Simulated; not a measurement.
C2H8O2Si, SMILES `CO[SiH2]OC`. The species carries charge 0 and has multiplicity 1.

```xyz
13

C    -1.5263   -1.2539    0.8152
O    -0.1534   -0.9809    0.9815
Si    0.8749   -0.7313   -0.2667
O     0.5634    0.6381   -1.1065
C     0.7151    1.9320   -0.5679
H    -1.6977   -2.0065    0.0365
H    -1.9178   -1.6373    1.7590
H    -2.0803   -0.3480    0.5488
H     2.2129   -0.6563    0.3675
H     0.7447   -1.8159   -1.2691
H     0.7054    2.6502   -1.3895
H     1.6627    2.0362   -0.0263
H    -0.1037    2.1736    0.1176
```

Question: List the harmonic frequencies (cm⁻¹, unscaled) at PBE0-D4/def2-TZVP. (An estimate is asked.)

Answer: The calculation gave: 54, 77, 78, 116, 187, 236, 368, 692, 739, 782, 812, 932, 944, 1150, 1152, 1183, 1183, 1217, 1218, 1481, 1482, 1493, 1494, 1499, 1499, 2238, 2242, 3017, 3017, 3081, 3082, 3121, 3121.

Question: Is this a minimum?

Answer: Yes, all 33 modes are real.

Question: Give the ideal-gas thermochemistry at 298.15 K and 1 bar (rigid rotor, harmonic oscillator; point group C2, symmetry number 2).

Answer: Zero-point energy 269.1 kJ/mol; H(298) − E = 292.4 kJ/mol; entropy 364.7 J/(mol·K), of which translation 165.3, rotation 105.3, vibration 94.2; G(298) − E = 183.7 kJ/mol. Modes under 100 cm⁻¹ are hindered rotations or soft bends, so the harmonic entropy is rough.

Question: And at 400, 500, 600, 800 and 1000 K?

Answer: 
```
T (K)  H − E (kJ/mol)  S (J/mol/K)  G − E (kJ/mol)
  400           305.0        400.8           144.7
  500           319.6        433.4           103.0
  600           336.4        463.8            58.1
  800           374.8        518.9           -40.3
 1000           418.5        567.5          -149.0
```

Wall-clock times of runs on this molecule (13 atoms): PBE0-D4/def2-TZVP relaxation, 53 s; PBE0-D4/def2-TZVP vibrational analysis, 3.4 min. They ran on 4 threads of Intel Xeon Platinum 8259CL. The hosts were shared, so the times are rough. The program was a development build.
